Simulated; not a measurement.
All-electron atom: neutral livermorium in [Rn] 5f14 6d9.5 7s2 7p4.5 (fractional occupations, a model configuration).

All-electron calculation, scalar-relativistic Kohn-Sham, SCAN, spin-polarised, spherical densities, finite nucleus; open shells are filled with parallel spins first (spin-orbit coupling, left out, can overturn this in heavy ions); meta-GGA in the generalised Kohn-Sham scheme; Fermi nuclear charge, rms radius 6.12 fm (estimated from 0.836 A^(1/3) + 0.57 fm). Program: a radial shooting solver on a logarithmic mesh with Libxc functionals.

Energy parts (hartree):
| part | energy |
|---|---|
| total | -51652.6181 |
| kinetic | 70734.2173 |
| electron-nucleus | -139754.8081 |
| Hartree | 18099.2248 |
| exchange-correlation | -731.2522 |

Orbitals (lengths in bohr, moments of r in powers of bohr):
1s up: occ. 1; eigenvalue (hartree) -7798.132; <1/r> 206.4; <r^4> 4.918e-08
1s down: occ. 1; eigenvalue (hartree) -7798.132; <1/r> 206.4; <r^4> 4.918e-08
2s up: occ. 1; eigenvalue (hartree) -1619.108; <1/r> 48.70; <r^4> 5.816e-06
2s down: occ. 1; eigenvalue (hartree) -1619.106; <1/r> 48.70; <r^4> 5.816e-06
2p up: occ. 3; eigenvalue (hartree) -1182.484; <1/r> 32.98; <r^4> 7.700e-06
2p down: occ. 3; eigenvalue (hartree) -1182.483; <1/r> 32.98; <r^4> 7.700e-06
3s up: occ. 1; eigenvalue (hartree) -438.8814; <1/r> 17.14; <r^4> 0.0002092
3s down: occ. 1; eigenvalue (hartree) -438.8804; <1/r> 17.14; <r^4> 0.0002092
3p up: occ. 3; eigenvalue (hartree) -322.8120; <1/r> 12.94; <r^4> 0.0003325
3p down: occ. 3; eigenvalue (hartree) -322.8109; <1/r> 12.94; <r^4> 0.0003325
3d up: occ. 5; eigenvalue (hartree) -257.5060; <1/r> 11.53; <r^4> 0.0002732
3d down: occ. 5; eigenvalue (hartree) -257.5046; <1/r> 11.53; <r^4> 0.0002732
4s up: occ. 1; eigenvalue (hartree) -128.4020; <1/r> 7.444; <r^4> 0.003885
4s down: occ. 1; eigenvalue (hartree) -128.4000; <1/r> 7.444; <r^4> 0.003885
4p up: occ. 3; eigenvalue (hartree) -90.88913; <1/r> 5.912; <r^4> 0.006642
4p down: occ. 3; eigenvalue (hartree) -90.88776; <1/r> 5.911; <r^4> 0.006641
4d up: occ. 5; eigenvalue (hartree) -65.98376; <1/r> 5.259; <r^4> 0.008139
4d down: occ. 5; eigenvalue (hartree) -65.98203; <1/r> 5.259; <r^4> 0.008139
4f up: occ. 7; eigenvalue (hartree) -43.61950; <1/r> 4.879; <r^4> 0.007245
4f down: occ. 7; eigenvalue (hartree) -43.61759; <1/r> 4.879; <r^4> 0.007245
5s up: occ. 1; eigenvalue (hartree) -34.85277; <1/r> 3.528; <r^4> 0.05488
5s down: occ. 1; eigenvalue (hartree) -34.84920; <1/r> 3.528; <r^4> 0.05490
5p up: occ. 3; eigenvalue (hartree) -22.30747; <1/r> 2.843; <r^4> 0.1030
5p down: occ. 3; eigenvalue (hartree) -22.30627; <1/r> 2.843; <r^4> 0.1030
5d up: occ. 5; eigenvalue (hartree) -13.07758; <1/r> 2.440; <r^4> 0.1719
5d down: occ. 5; eigenvalue (hartree) -13.07651; <1/r> 2.440; <r^4> 0.1717
5f up: occ. 7; eigenvalue (hartree) -4.73509; <1/r> 2.023; <r^4> 0.3585
5f down: occ. 7; eigenvalue (hartree) -4.73140; <1/r> 2.023; <r^4> 0.3574
6s up: occ. 1; eigenvalue (hartree) -7.07210; <1/r> 1.641; <r^4> 0.8696
6s down: occ. 1; eigenvalue (hartree) -7.05965; <1/r> 1.643; <r^4> 0.8672
6p up: occ. 3; eigenvalue (hartree) -3.55855; <1/r> 1.256; <r^4> 2.150
6p down: occ. 3; eigenvalue (hartree) -3.53941; <1/r> 1.257; <r^4> 2.150
6d up: occ. 5; eigenvalue (hartree) -1.04740; <1/r> 0.9269; <r^4> 7.808
6d down: occ. 4.5; eigenvalue (hartree) -1.02900; <1/r> 0.9271; <r^4> 7.685
7s up: occ. 1; eigenvalue (hartree) -0.84157; <1/r> 0.6562; <r^4> 28.82
7s down: occ. 1; eigenvalue (hartree) -0.82049; <1/r> 0.6639; <r^4> 27.07
7p up: occ. 3; eigenvalue (hartree) -0.23619; <1/r> 0.4292; <r^4> 148.5
7p down: occ. 1.5; eigenvalue (hartree) -0.20018; <1/r> 0.4275; <r^4> 163.2

The highest occupied level is 7p down at -5.447 eV. The density falls to 0.001 e/bohr^3 at r = 4.86 bohr. The spin density at the nucleus is -156.4 e/bohr^3 (1s -3.2, 2s -0.4, 3s 3.4, 4s 10.0, 5s 12.3, 6s -76.7, 7s -101.9). The electron density at the nucleus is 5.914e+07 e/bohr^3 (large components only).

Timing: the calculation behind this needed 0.87 s of wall time on one thread (processor not recorded).
